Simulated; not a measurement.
The numbers below are computed, except where a source is named.
All-electron atom: Ne2+ in [He] 2s2 2p4.

Level of theory: scalar-relativistic Kohn-Sham, LDA (Slater exchange, Perdew-Wang correlation), spin-polarised, spherical densities, finite nucleus; open shells are filled with parallel spins first; Fermi nuclear charge, rms radius 3.0055 fm (a radial shooting solver on a logarithmic mesh with Libxc functionals).

Energy parts (hartree):
| part | energy |
|---|---|
| total | -126.03262 |
| kinetic | 125.89370 |
| electron-nucleus | -292.54662 |
| Hartree | 51.16412 |
| exchange-correlation | -10.54382 |

Orbitals (lengths in bohr, moments of r in powers of bohr; r(90%) holds 90 % of the orbital's charge):
orbital,occ.,eigenvalue (hartree),<r>,r(90%),<1/r>
1s up,1,-32.23114,0.1588,0.284,9.579
1s down,1,-32.14463,0.1584,0.283,9.596
2s up,1,-2.92261,0.8275,1.31,1.766
2s down,1,-2.75992,0.8419,1.33,1.733
2p up,3,-2.09042,0.8013,1.35,1.655
2p down,1,-1.91795,0.8274,1.40,1.615

The highest occupied level is 2p down at -52.190 eV. Summed over all electrons, <r^2> = 5.039 bohr^2, which gives a Langevin (diamagnetic) susceptibility term of -3.99 x 10^-6 cm^3/mol. The spin density at the nucleus is -0.1576 e/bohr^3 (1s -0.9918, 2s 0.8343).

Cost: the run behind this took 0.07 s (wall time) on one thread (processor not recorded).
